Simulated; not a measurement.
`CC(=N)[SiH3]` + `C#CN` → `NC#C[SiH3]` + `CC=N`  (formal exchange of groups at the Si–C bond)

Computed with an electronic-structure code on PBE0-D4/def2-TZVP structures; ΔE is electronic, products minus reactants. CCSD(T)/CBS adds triple-zeta CCSD(T) − MP2 to the extrapolated MP2 energy (def2 sets, frozen cores). This one scheme is used for every species. Functionals use def2-TZVPP. HSE06 is defined as in plane-wave codes. Each species was taken in one conformer, which may not be the lowest.

```tsv
level	ΔE (kcal/mol)	difference from CCSD(T)/CBS
HSE06-D4	-14.0	-0.5
BHLYP-D4	-14.6	-1.1
ωB97X-V	-13.7	-0.2
ωB97M-V	-13.5	0.0
r2SCANh	-15.0	-1.5
CAM-B3LYP	-14.5	-1.0
RPA@PBE/def2-TZVPP	-14.0	-0.5
CCSD(T)/def2-SVP	-13.7	-0.2
CCSD(T)/def2-TZVPP	-13.9	-0.4
SCS-MP2/def2-QZVPP	-14.5	-1.0
CCSD(T)/CBS	-13.5	0
```

(1) What do rigid-rotor, harmonic-oscillator terms from PBE0-D4/def2-TZVP frequencies (298.15 K, 1 bar) make of the CCSD(T)/CBS value? (Best estimate.)

Largest T1 diagnostic among the species: 0.013.

Answers

(1) The program gave: ΔZPE = +0.8 kcal/mol, ΔH = -12.5 kcal/mol, ΔS = 22 J/(mol·K), ΔG = -14.1 kcal/mol. Modes under 50 cm⁻¹ make the entropy rough.

In def2-TZVPP, CCSD(T) changes the Hartree–Fock value by +2.8 kcal/mol (the triples alone add +0.3 kcal/mol) and MP2 changes it by +2.2 kcal/mol. The D4 term adds +1.1 kcal/mol with B3LYP and +0.6 kcal/mol with PBE0; it sums over pairs of atoms, weighted by their polarisabilities, and B3LYP, whose exchange is more repulsive, gets the larger term. Leaving LDA and LC-ωPBE aside and taking each functional with its dispersion term where it has one, the values, not all of them listed here, spread over 2.8 kcal/mol, from B97M-V to revPBE-D4. LDA lies +1.3 kcal/mol from PBE without D4.

B3LYP here is the variant with VWN-RPA as its local correlation; programs differ in this.

CCSD(T)/CBS has its own doubt, a few kJ/mol and more with outer-core shells, so smaller differences from it don't rank the levels.

Wall-clock times of runs on species here (6 to 11 atoms): HSE06-D4/def2-TZVPP single point, 0.6 s; PBE-D4/def2-TZVPP single point (4 runs), 0.6 to 3.8 s each; LC-wPBE/def2-TZVPP single point (2 runs), 2.8 to 3.9 s each; B97M-V/def2-TZVPP single point (4 runs), 1.4 to 14 s each; PBE0-D4/def2-TZVP relaxation (4 runs), 4.1 to 33 s each; CCSD(T)/def2-QZVPP single point, 2.9 min. They ran on 2 threads of Arm Neoverse V1 (where recorded). Some hosts were shared, and the program was a development build.
